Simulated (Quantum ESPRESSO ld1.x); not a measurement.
The numbers below are computed, except where a source is named.
The mean radii <r> (bohr) of the occupied orbitals of an atom or ion are listed with their occupations. Code: ld1.x of Quantum ESPRESSO 7.5. Model: Dirac Kohn-Sham, LDA (Slater exchange, Perdew-Zunger correlation), spin-unpolarised, spherical densities, point nucleus.

| orbital | occ. | <r> |
|---|---|---|
| 1s1/2 | 2 | 0.01342 |
| 2s1/2 | 2 | 0.05548 |
| 2p1/2 | 2 | 0.04486 |
| 2p3/2 | 4 | 0.05517 |
| 3s1/2 | 2 | 0.1424 |
| 3p1/2 | 2 | 0.1334 |
| 3p3/2 | 4 | 0.1508 |
| 3d3/2 | 4 | 0.1295 |
| 3d5/2 | 6 | 0.1346 |
| 4s1/2 | 2 | 0.2820 |
| 4p1/2 | 0.666667 | 0.2764 |
| 4p3/2 | 1.33333 | 0.3008 |

Name the element and its charge. Open shells, if any, are shared by 2j + 1.

Answer. Z = 93, neptunium, charge +61: Np61+ in [Ar] 3d10 4s2 4p2. The 1s radius gives Z: for a bare nucleus <r> = (2 gamma + 1)/(2Z) with gamma = sqrt(1 - (Z/c)^2), 0.01327 bohr for Z = 93, and screening makes it slightly larger (0.01342 here). The occupations add up to 32, and the charge is Z minus that.

Time and hardware: the calculation behind this took 0.95 s of wall time on one thread (processor not recorded).
